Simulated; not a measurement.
The gradient vanishes at this geometry of H5N, reached from a start meant as NH5, here in pieces H4N + H.

```xyz
6

N      0.0000    -0.3316     0.0000
H      0.0000     0.1147     0.9094
H      0.7876     0.1148    -0.4547
H      0.0000     1.9799    -0.0001
H     -0.7876     0.1148    -0.4547
H      0.0000    -1.3416     0.0000
```
Charge 0, spin multiplicity 1.

Question: Is this stationary point a minimum or a saddle point for Hartree-Fock/def2-TZVP, restricted? Give the evidence from the Hessian.

Answer: Saddle of order 2, 360i, 360i cm⁻¹. Harmonic wavenumbers (cm⁻¹): 360i, 360i, 987, 1508, 1508, 1557 (the lowest ones). The lowest imaginary mode moves mainly H4, H3, H5, H6. Stepping along the imaginary modes and relaxing lowers the energy by 74.4 kcal/mol: it ends as a complex of H3N + H2 (closest contact N1···H2 3.0 Å), SMILES N.[H][H], and the point group is then C3v (minimum of the loosely bound pieces). At the end point: Distances between the pieces and their soft modes are only loosely converged.
